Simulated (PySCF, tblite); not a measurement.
Species: C₄H₃F₂N.
Cartesian coordinates in Å at the GFN2-xTB level; atoms count from 1:
```xyz
10
C4H3F2N angstrom
C      1.351    0.178   -0.507
C      0.129    0.287    0.006
C     -0.345    1.492    0.583
N     -0.735    2.466    1.041
C     -0.855   -0.863    0.042
F     -0.481   -1.855   -0.796
F     -0.899   -1.408    1.283
H      1.690   -0.748   -0.940
H      2.032    1.012   -0.511
H     -1.879   -0.555   -0.225
```

Method used: PBE0/pcSseg-1 in PySCF (dipole) on a GFN2-xTB geometry, gas phase.

Masses are those of the commonest isotopes; rigid-rotor values at the optimised geometry. The values belong to one conformer with, in the numbering `[CH2:1]=[C:2]([C:3]#[N:4])[CH:5]([F:6])[F:7]`, C1–C2–C5–F6 -16°.

Task: What are A, B and C (MHz)?

Result: Ia = 111.19, Ib = 256.30, Ic = 326.87 u·Å²; 505379 MHz·u·Å²/I gives A = 4545, B = 1972, C = 1546 MHz.

Task: Classify the top.

Result: An asymmetric top. Ray's parameter κ = (2B − A − C)/(A − C) = -0.716; −1 is the prolate and +1 the oblate limit.

Task: What does the inertial defect say?

Result: Not planar: Δ = Ic − Ia − Ib = -40.61 u·Å². For a rigid frame Δ = −2 Σ m c², so Σ m c² = 20.31 u·Å² lies off the ab plane: 2.61 from hydrogen and 17.70 from heavier atoms. The atom farthest from that plane is 1.28 Å away.

Task: Give the other two planar moments, Paa and Pbb, and the rms extents of the mass along the axes.

Result: Paa = Σ m a² = (Ib + Ic − Ia)/2 = 235.99 and Pbb = Σ m b² = (Ia + Ic − Ib)/2 = 90.88 u·Å². With the mass M = 103.02 u, the rms extents √(P/M) along a, b and c are 1.51, 0.94, 0.44 Å.

Task: Predict some low-J microwave lines.

Result: The dipole components are |μa| = 1.52 D, |μb| = 2.47 D, |μc| = 0.28 D. The squared components, which scale the intensities, stand as 0.38 : 1.00 : 0.01 (a : b : c). Some lines, for components of 0.1 D or more:

```json
{"type": "c", "branch": "Q", "J(Ka,Kc)": "4(1,4) ← 4(0,4)", "MHz": "1232", "lower level (cm⁻¹)": "1.150"}
{"type": "c", "branch": "Q", "J(Ka,Kc)": "2(1,2) ← 2(0,2)", "MHz": "2196", "lower level (cm⁻¹)": "0.350"}
{"type": "a", "branch": "Q", "J(Ka,Kc)": "3(1,2) ← 3(1,3)", "MHz": "2551", "lower level (cm⁻¹)": "0.753"}
{"type": "c", "branch": "Q", "J(Ka,Kc)": "1(1,1) ← 1(0,1)", "MHz": "2574", "lower level (cm⁻¹)": "0.117"}
{"type": "b", "branch": "Q", "J(Ka,Kc)": "1(1,0) ← 1(0,1)", "MHz": "2999", "lower level (cm⁻¹)": "0.117"}
{"type": "b", "branch": "R", "J(Ka,Kc)": "2(0,2) ← 1(1,1)", "MHz": "4414", "lower level (cm⁻¹)": "0.203"}
{"type": "c", "branch": "Q", "J(Ka,Kc)": "5(2,4) ← 5(1,4)", "MHz": "5412", "lower level (cm⁻¹)": "1.947"}
{"type": "a", "branch": "Q", "J(Ka,Kc)": "5(1,4) ← 5(1,5)", "MHz": "6290", "lower level (cm⁻¹)": "1.737"}
{"type": "a", "branch": "R", "J(Ka,Kc)": "2(1,2) ← 1(1,1)", "MHz": "6610", "lower level (cm⁻¹)": "0.203"}
{"type": "b", "branch": "Q", "J(Ka,Kc)": "3(2,2) ← 3(1,3)", "MHz": "9665", "lower level (cm⁻¹)": "0.753"}
{"type": "b", "branch": "R", "J(Ka,Kc)": "3(1,3) ← 2(0,2)", "MHz": "12083", "lower level (cm⁻¹)": "0.350"}
{"type": "c", "branch": "Q", "J(Ka,Kc)": "5(3,3) ← 5(2,3)", "MHz": "12814", "lower level (cm⁻¹)": "2.178"}
{"type": "c", "branch": "Q", "J(Ka,Kc)": "4(3,2) ← 4(2,2)", "MHz": "13396", "lower level (cm⁻¹)": "1.567"}
{"type": "a", "branch": "R", "J(Ka,Kc)": "4(0,4) ← 3(0,3)", "MHz": "13620", "lower level (cm⁻¹)": "0.696"}
{"type": "b", "branch": "Q", "J(Ka,Kc)": "3(3,1) ← 3(2,2)", "MHz": "13961", "lower level (cm⁻¹)": "1.076"}
{"type": "a", "branch": "R", "J(Ka,Kc)": "4(2,3) ← 3(2,2)", "MHz": "14034", "lower level (cm⁻¹)": "1.076"}
{"type": "b", "branch": "Q", "J(Ka,Kc)": "5(3,3) ← 5(2,4)", "MHz": "14327", "lower level (cm⁻¹)": "2.127"}
{"type": "b", "branch": "R", "J(Ka,Kc)": "5(1,5) ← 4(0,4)", "MHz": "17578", "lower level (cm⁻¹)": "1.150"}
{"type": "a", "branch": "R", "J(Ka,Kc)": "5(3,2) ← 4(3,1)", "MHz": "17794", "lower level (cm⁻¹)": "2.015"}
{"type": "b", "branch": "R", "J(Ka,Kc)": "3(2,2) ← 2(1,1)", "MHz": "18274", "lower level (cm⁻¹)": "0.466"}
{"type": "b", "branch": "Q", "J(Ka,Kc)": "4(4,1) ← 4(3,2)", "MHz": "19426", "lower level (cm⁻¹)": "2.014"}
{"type": "c", "branch": "R", "J(Ka,Kc)": "5(2,3) ← 4(1,3)", "MHz": "25329", "lower level (cm⁻¹)": "1.333"}
{"type": "b", "branch": "R", "J(Ka,Kc)": "5(3,3) ← 4(2,2)", "MHz": "31119", "lower level (cm⁻¹)": "1.567"}
{"type": "c", "branch": "R", "J(Ka,Kc)": "4(4,1) ← 3(3,1)", "MHz": "33585", "lower level (cm⁻¹)": "1.542"}
{"type": "c", "branch": "R", "J(Ka,Kc)": "5(4,2) ← 4(3,2)", "MHz": "37123", "lower level (cm⁻¹)": "2.014"}
{"type": "b", "branch": "R", "J(Ka,Kc)": "5(4,1) ← 4(3,2)", "MHz": "37125", "lower level (cm⁻¹)": "2.014"}
```

Task: Estimate the classical rotational partition function at 10 K, 50 K and 298.15 K.

Result: Point group C1, symmetry number σ = 1; q = (√π/σ)·√((kT/h)³/(ABC)), k/h = 20836.6 MHz/K: 1430 at 10 K, 16000 at 50 K, 233000 at 298.15 K.

Its GFN2-xTB frequencies are all real (lowest 29 cm⁻¹). Zero-point vibration and centrifugal distortion are left out. Quadrupole hyperfine structure (14N) is left out.

The run took 45 s wall (grids of density and orbitals included) on one thread, Intel Xeon at 2.50 GHz (x86_64), on a shared host, and the process peaked at 0.62 GiB of memory. This is the PBE0/pcSseg-1 job that gave the dipole, with the shieldings it also computed.
